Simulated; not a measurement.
`C[CH2][Zn][F]` + H₂ → `C[CH2][ZnH]` + H–F at 400 K and 1 bar (hydrogenolysis of a Zn–F bond).

Computed with an electronic-structure code on PBE0-D4/def2-TZVP structures; ΔE is electronic, products minus reactants. CCSD(T)/CBS adds triple-zeta CCSD(T) − MP2 to the extrapolated MP2 energy (def2 sets, frozen cores). This one scheme is used for every species. Scalar relativity is left out up to krypton. Each species was taken in one conformer, which may not be the lowest.

| species | CCSD(T)/CBS energy (Eh) | H − E (kJ/mol) | S (J/(mol·K)) |
| --- | --- | --- | --- |
| `C[CH2][Zn][F]` | -1957.32060 | 202.3 | 349.5 |
| H₂ | -1.17544 | 38.0 | 139.0 |
| `C[CH2][ZnH]` | -1858.07157 | 209.2 | 322.7 |
| H–F | -100.39570 | 36.5 | 182.2 |

H − E and S are ideal-gas, rigid-rotor, harmonic terms from PBE0-D4/def2-TZVP, for one conformer and one mirror image of each species. The MP2-based limit puts H₂ 0.8 mEh under its directly extrapolated value; such offsets cancel only in part. 1 Eh = 2625.50 kJ/mol, R = 8.31446 J/(mol·K).

Q: By hand: ΔE, ΔH, ΔS and ΔG.

A: ΔE = (-1858.07157) + (-100.39570) − (-1957.32060) − (-1.17544) = 0.02877 Eh = 75.5 kJ/mol. Δ(H − E) = 209.2 + 36.5 − 202.3 − 38.0 = 5.4, so ΔH = 80.9 kJ/mol. ΔS = 322.7 + 182.2 − 349.5 − 139.0 = 16.4 J/(mol·K). ΔG = 80.9 − 400 × (16.4)/1000 = 74.3 kJ/mol.

Q: By hand: the equilibrium constant, and the temperature at which ΔG would vanish if ΔH and ΔS stayed fixed.

A: log₁₀ K = −ΔG/(RT ln 10) = -9.7. ΔG = 0 at ΔH/ΔS = 4933 K, far beyond where these terms or the molecules hold.

ΔH outweighs TΔS. A doubt of 5 kJ/mol in ΔE shifts log₁₀ K by 0.7 here. Other conformers and mirror images would add mixing entropy, several J/(mol·K) or more a flexible species. These are equilibria of isolated gas molecules and say nothing of rates. Largest T1 diagnostic: 0.015 (customary marks: 0.02 for closed shells, 0.045 for open ones).

Wall times of runs on species here (2 to 9 atoms): PBE0-D4/def2-TZVP relaxation (4 runs), 0.15 to 16 s each; PBE0-D4/def2-TZVP vibrational analysis (4 runs), 0.15 to 99 s each. They ran on 2 to 4 threads of Arm Neoverse V1 or Arm Neoverse V2 (where recorded). Some hosts were shared with other jobs. The program was a development build.
